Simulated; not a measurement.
Results of a calculation; reference values are marked as such.
Minus the highest occupied eigenvalue as an estimate of the ionisation energy, Si to Si13+. The LB94 potential has the -1/r tail that LDA and GGA lack but no energy functional. Level of theory: Dirac Kohn-Sham, LB94 model potential, spin-unpolarised, spherical densities, finite nucleus; open shells fill j = l - 1/2 first; Fermi nuclear charge, rms radius 3.1224 fm (a radial shooting solver on a logarithmic mesh with Libxc functionals).

| species | configuration | HOMO | -e(HOMO) (eV) | <r> (bohr) | IE, NIST (eV) | kind |
|---|---|---|---|---|---|---|
| Si | [Ne] 3s2 3p2 | 3p1/2 | 7.651 | 2.71 | 8.152 | exp. |
| Si+ | [Ne] 3s2 3p1 | 3p1/2 | 16.041 | 2.40 | 16.346 | exp. |
| Si2+ | [Ne] 3s2 | 3s1/2 | 34.030 | 1.91 | 33.493 | exp. |
| Si3+ | [Ne] 3s1 | 3s1/2 | 46.229 | 1.78 | 45.142 | exp. |
| Si4+ | [Ne] | 2p3/2 | 163.10 | 0.531 | 166.77 | exp. |
| Si5+ | [He] 2s2 2p5 | 2p3/2 | 203.31 | 0.506 | 205.28 | semi-emp. |
| Si6+ | [He] 2s2 2p4 | 2p3/2 | 246.46 | 0.485 | 246.57 | semi-emp. |
| Si7+ | [He] 2s2 2p3 | 2p3/2 | 292.44 | 0.465 | 303.59 | semi-emp. |
| Si8+ | [He] 2s2 2p2 | 2p1/2 | 342.08 | 0.445 | 351.3 | semi-emp. |
| Si9+ | [He] 2s2 2p1 | 2p1/2 | 393.38 | 0.428 | 401.38 | semi-emp. |
| Si10+ | [He] 2s2 | 2s1/2 | 470.95 | 0.480 | 476.27 | semi-emp. |
| Si11+ | [He] 2s1 | 2s1/2 | 518.44 | 0.469 | 523.42 | theory |
| Si12+ | [He] | 1s1/2 | 2410.4 | 0.110 | 2437.7 | theory |
| Si13+ | 1s1 | 1s1/2 | 2614.8 | 0.108 | 2673.2 | theory |

Reference values: NIST Atomic Spectra Database (exp. = measured, semi-emp. = semi-empirical, theory = theoretical value adopted there). Spin polarisation and multiplet splitting are left out.

Beside tabulated values, note that spin-unpolarised runs miss the spin-polarisation part of the exchange energy of open shells.

Run times: 14 timed runs behind this took 0.02 to 3.5 s of wall time each (median 0.04 s), on one thread (processor not recorded).
